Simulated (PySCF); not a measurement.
PySCF input (HF/def2-TZVPD):

```python
from pyscf import gto, scf, dft

mol = gto.M(
    atom='''
    Si   -0.26309224   -0.33452647    0.36030131
    H    -1.07592726   -1.32984891   -0.45101478
    F     0.52880206    0.66813551   -0.51035595
    ''',
    basis='def2-tzvpd',
    charge=1,
    spin=1,
    verbose=4,
)

mf = scf.UHF(mol).density_fit(auxbasis='def2-universal-jkfit')
mf.conv_tol = 1e-9
mf.max_cycle = 100
mf.max_memory = 1500
mf.kernel()
if not mf.converged:
    mf = mf.newton()
    mf.kernel(mf.make_rdm1())
for _ in range(2):
    mo, _, stable, _ = mf.stability(return_status=True)
    if stable:
        break
    mf.kernel(mf.make_rdm1(mo, mf.mo_occ))
mf.analyze()
```

Output:

```
PySCF version 2.14.0

[INPUT] verbose = 4
[INPUT] num. atoms = 3
[INPUT] num. electrons = 23
[INPUT] charge = 1
[INPUT] spin (= nelec alpha-beta = 2S) = 1
[INPUT] symmetry False subgroup None
[INPUT] Mole.unit = angstrom
[INPUT] Symbol           X                Y                Z      unit          X                Y                Z       unit  Magmom
[INPUT]  1 Si    -0.263092240000  -0.334526470000   0.360301310000 AA   -0.497172279098  -0.632163409718   0.680870798222 Bohr   0.0
[INPUT]  2 H     -1.075927260000  -1.329848910000  -0.451014780000 AA   -2.033207851354  -2.513050226951  -0.852294412331 Bohr   0.0
[INPUT]  3 F      0.528802060000   0.668135510000  -0.510355950000 AA    0.999291067506   1.262593127997  -0.964432971542 Bohr   0.0

nuclear repulsion = 49.8578971480182
number of shells = 34
number of NR pGTOs = 135
number of NR cGTOs = 92
basis = def2-tzvpd
ecp = {}

******** <class 'pyscf.df.df_jk.DFUHF'> ********
method = DFUHF
initial guess = minao
damping factor = 0
level_shift factor = 0
DIIS = <class 'pyscf.scf.diis.CDIIS'>
diis_start_cycle = 1
diis_space = 8
diis_damp = 0
SCF conv_tol = 1e-09
SCF conv_tol_grad = None
SCF max_cycles = 100
direct_scf = False
number electrons alpha = 12  beta = 11
Set gradient conv threshold to 3.16228e-05
******** <class 'pyscf.df.df.DF'> ********
auxbasis = def2-universal-jkfit
init E= -388.875726835594
  alpha nocc = 12  HOMO = -0.191339283523945  LUMO = -0.041938627528765
  beta  nocc = 11  HOMO = -0.549992723396883  LUMO = -0.191339283523945

WARN: HOMO -0.191339283523945 >= LUMO -0.191339283523945

cycle= 1 E= -388.61461357986  delta_E= 0.261  |g|= 0.373  |ddm|= 0.926
  alpha nocc = 12  HOMO = -0.71255343269268  LUMO = -0.270888826701899
  beta  nocc = 11  HOMO = -0.85438849949988  LUMO = -0.349066310302689
  HOMO = -0.712553432693  LUMO = -0.349066310303  gap/eV = 9.89099
cycle= 2 E= -388.683695326675  delta_E= -0.0691  |g|= 0.226  |ddm|= 0.467
  alpha nocc = 12  HOMO = -0.700429681756354  LUMO = -0.237879479471061
  beta  nocc = 11  HOMO = -0.853116266946529  LUMO = -0.306008477584356
  HOMO = -0.700429681756  LUMO = -0.306008477584  gap/eV = 10.73275
cycle= 3 E= -388.699701765119  delta_E= -0.016  |g|= 0.0479  |ddm|= 0.138
  alpha nocc = 12  HOMO = -0.696848389984503  LUMO = -0.219980634004908
  beta  nocc = 11  HOMO = -0.834651448792144  LUMO = -0.278159768428417
  HOMO = -0.696848389985  LUMO = -0.278159768428  gap/eV = 11.39310
cycle= 4 E= -388.701768940442  delta_E= -0.00207  |g|= 0.0152  |ddm|= 0.0718
  alpha nocc = 12  HOMO = -0.701543215225016  LUMO = -0.219647562767175
  beta  nocc = 11  HOMO = -0.834814007287299  LUMO = -0.273026278986786
  HOMO = -0.701543215225  LUMO = -0.273026278987  gap/eV = 11.66054
[...]
  beta  nocc = 11  HOMO = -0.83690476595271  LUMO = -0.27236679750425
  HOMO = -0.703318540517  LUMO = -0.272366797504  gap/eV = 11.72679
Extra cycle  E= -388.70226422389  delta_E= -2.18e-11  |g|= 2.56e-06  |ddm|= 6.93e-06
converged SCF energy = -388.70226422389  <S^2> = 0.76591  2S+1 = 2.0158472
uhf_internal: lowest eigs of H = [0.23386762 0.37017054 0.43757195]
<class 'pyscf.df.df_jk.DFUHF'> wavefunction is stable in the internal stability analysis
**** SCF Summaries ****
Total Energy =                        -388.702264223890268
Nuclear Repulsion Energy =              49.857897148018239
One-electron Energy =                 -632.732592360563103
Two-electron Energy =                  194.172430988654554
Two-electron Coulomb Energy =          224.769623723938338
DFT Exchange-Correlation Energy =      -30.597192735283784
HOMO-LUMO gap [eV] =                    11.726794235108578
**** MO energy ****
                             alpha | beta                alpha | beta
MO #1   energy= -69.1837891376448  | -69.1769847162703  occ= 1 | 1
MO #2   energy= -26.5834066937477  | -26.5801311174743  occ= 1 | 1
MO #3   energy= -6.5245700251507   | -6.51373649252721  occ= 1 | 1
MO #4   energy= -4.63237768098351  | -4.6216341047023   occ= 1 | 1
MO #5   energy= -4.62616319363859  | -4.62084283834004  occ= 1 | 1
MO #6   energy= -4.62394209522333  | -4.61095149411828  occ= 1 | 1
MO #7   energy= -1.88667537255152  | -1.87721758937618  occ= 1 | 1
MO #8   energy= -1.05873253540337  | -1.03445675156041  occ= 1 | 1
MO #9   energy= -0.963555357333433 | -0.942570525932031 occ= 1 | 1
MO #10  energy= -0.943140540590015 | -0.940724788311457 occ= 1 | 1
MO #11  energy= -0.90189984706071  | -0.83690476595271  occ= 1 | 1
MO #12  energy= -0.703318540516882 | -0.27236679750425  occ= 1 | 0
MO #13  energy= -0.250918190068681 | -0.220228047479316 occ= 0 | 0
MO #14  energy= -0.139205803612783 | -0.122172046954407 occ= 0 | 0
MO #15  energy= -0.0956874042404874 | -0.0901472757869038 occ= 0 | 0
MO #16  energy= -0.0842696172434618 | -0.0499085203488156 occ= 0 | 0
MO #17  energy= -0.0449912809248888 | -0.032609548391552 occ= 0 | 0
MO #18  energy= -0.024782171264556 | -0.0120907995730683 occ= 0 | 0
MO #19  energy= -0.0137991408429356 | -0.00668653966222806 occ= 0 | 0
MO #20  energy= -0.0096248087642358 | -0.00272193919595735 occ= 0 | 0
MO #21  energy= -0.00390188280281023 | -0.00212807931479383 occ= 0 | 0
MO #22  energy= 0.00754346069054962 | 0.0115706558258383 occ= 0 | 0
MO #23  energy= 0.0384007430674467 | 0.0451537160368815 occ= 0 | 0
MO #24  energy= 0.0523726331929513 | 0.0724439901283643 occ= 0 | 0
MO #25  energy= 0.0857716194894832 | 0.0921596986342744 occ= 0 | 0
MO #26  energy= 0.125139859933339  | 0.133497724997702  occ= 0 | 0
MO #27  energy= 0.147645262768198  | 0.162382562510288  occ= 0 | 0
MO #28  energy= 0.150235054884374  | 0.168103624663961  occ= 0 | 0
MO #29  energy= 0.164942887856003  | 0.172806484695605  occ= 0 | 0
MO #30  energy= 0.192380063250266  | 0.205455799596744  occ= 0 | 0
MO #31  energy= 0.206914724655664  | 0.226318511713711  occ= 0 | 0
MO #32  energy= 0.22800021756816   | 0.246565259337521  occ= 0 | 0
MO #33  energy= 0.251731758235228  | 0.260894774922279  occ= 0 | 0
MO #34  energy= 0.252150554541496  | 0.26935077797074   occ= 0 | 0
MO #35  energy= 0.285699034994772  | 0.295168339359978  occ= 0 | 0
MO #36  energy= 0.356464720806976  | 0.382344552202802  occ= 0 | 0
MO #37  energy= 0.433096152849657  | 0.452211390642362  occ= 0 | 0
MO #38  energy= 0.452687940920662  | 0.457902102881632  occ= 0 | 0
MO #39  energy= 0.470744804668091  | 0.480697682677587  occ= 0 | 0
MO #40  energy= 0.534585602563312  | 0.544441576136718  occ= 0 | 0
MO #41  energy= 0.555459470809809  | 0.556365922033349  occ= 0 | 0
MO #42  energy= 0.575597773893465  | 0.588763360672658  occ= 0 | 0
MO #43  energy= 0.618060484286897  | 0.62287803470474   occ= 0 | 0
MO #44  energy= 0.777935552659427  | 0.781105481262904  occ= 0 | 0
MO #45  energy= 0.824900730814854  | 0.833610020437412  occ= 0 | 0
MO #46  energy= 0.902325676237686  | 0.920254645946014  occ= 0 | 0
MO #47  energy= 0.931225984829982  | 0.949042414588331  occ= 0 | 0
MO #48  energy= 0.943881754050092  | 0.959958861694548  occ= 0 | 0
MO #49  energy= 0.971052437094916  | 0.987432974343523  occ= 0 | 0
MO #50  energy= 0.986469029846463  | 1.00268800494788   occ= 0 | 0
MO #51  energy= 0.989411839379989  | 1.01538696417228   occ= 0 | 0
MO #52  energy= 1.01983061053605   | 1.03623417741137   occ= 0 | 0
MO #53  energy= 1.02265710559008   | 1.04069695224529   occ= 0 | 0
MO #54  energy= 1.04797969055312   | 1.05480330959773   occ= 0 | 0
MO #55  energy= 1.10020507422223   | 1.11303751251551   occ= 0 | 0
MO #56  energy= 1.12570904633411   | 1.13528987400791   occ= 0 | 0
MO #57  energy= 1.18066850105611   | 1.19290410829293   occ= 0 | 0
MO #58  energy= 1.26438877838925   | 1.28328634222001   occ= 0 | 0
MO #59  energy= 1.40293073289658   | 1.41610135333905   occ= 0 | 0
MO #60  energy= 1.40745005170713   | 1.42263529598346   occ= 0 | 0
MO #61  energy= 1.44032947234028   | 1.46031103693946   occ= 0 | 0
MO #62  energy= 1.54673914225408   | 1.55822903181483   occ= 0 | 0
MO #63  energy= 1.83498137832868   | 1.86436643393844   occ= 0 | 0
MO #64  energy= 1.92987437981916   | 1.95655818866443   occ= 0 | 0
MO #65  energy= 2.2842016384941    | 2.29159886053178   occ= 0 | 0
MO #66  energy= 2.28988119078859   | 2.29221309339268   occ= 0 | 0
MO #67  energy= 2.3755469587842    | 2.39707802408256   occ= 0 | 0
MO #68  energy= 2.52510778215268   | 2.52767691378912   occ= 0 | 0
MO #69  energy= 2.60365258901881   | 2.61313273601339   occ= 0 | 0
MO #70  energy= 2.80568888636759   | 2.82400168640886   occ= 0 | 0
MO #71  energy= 2.90016578353718   | 2.91380869267904   occ= 0 | 0
MO #72  energy= 3.54378127635799   | 3.5444801589272    occ= 0 | 0
MO #73  energy= 3.59451174537571   | 3.6019179085398    occ= 0 | 0
MO #74  energy= 4.07534461760691   | 4.07896880902511   occ= 0 | 0
MO #75  energy= 4.43074896737973   | 4.43568397021804   occ= 0 | 0
MO #76  energy= 6.28766435105491   | 6.2923525538982    occ= 0 | 0
MO #77  energy= 6.39954423963497   | 6.41732666579152   occ= 0 | 0
MO #78  energy= 6.60091181514462   | 6.60421032560492   occ= 0 | 0
MO #79  energy= 7.11405535630241   | 7.11550371151387   occ= 0 | 0
MO #80  energy= 7.11559303535933   | 7.11687306022815   occ= 0 | 0
MO #81  energy= 7.13200538122934   | 7.1340687355524    occ= 0 | 0
MO #82  energy= 7.13937673142728   | 7.14163010702819   occ= 0 | 0
MO #83  energy= 7.22428831440619   | 7.22608033216757   occ= 0 | 0
MO #84  energy= 7.23781673709787   | 7.24123707345557   occ= 0 | 0
MO #85  energy= 7.38792093417652   | 7.39148785001945   occ= 0 | 0
MO #86  energy= 8.78366687602151   | 8.78747584206411   occ= 0 | 0
MO #87  energy= 8.79372862435323   | 8.79779064378835   occ= 0 | 0
MO #88  energy= 8.93103411997263   | 8.93415965900829   occ= 0 | 0
MO #89  energy= 8.95105147509949   | 8.95753969236932   occ= 0 | 0
MO #90  energy= 9.13731008670442   | 9.14282527276159   occ= 0 | 0
MO #91  energy= 11.1341355624188   | 11.1451325791242   occ= 0 | 0
MO #92  energy= 58.6715585945322   | 58.673408714598    occ= 0 | 0

To work with the spin densities directly, `use mulliken_meta_spin()` only printing them here.

 ** Mulliken spin pop alpha/beta on meta-lowdin orthogonal AOs **
 ** Mulliken Spin Density (per AO)  **
spin_pop of  0 Si 1s       -0.00000
spin_pop of  0 Si 2s        0.00006
spin_pop of  0 Si 3s        0.27370
spin_pop of  0 Si 4s        0.00168
spin_pop of  0 Si 5s        0.00010
spin_pop of  0 Si 6s        0.00005
spin_pop of  0 Si 2px      -0.00000
[...]
```
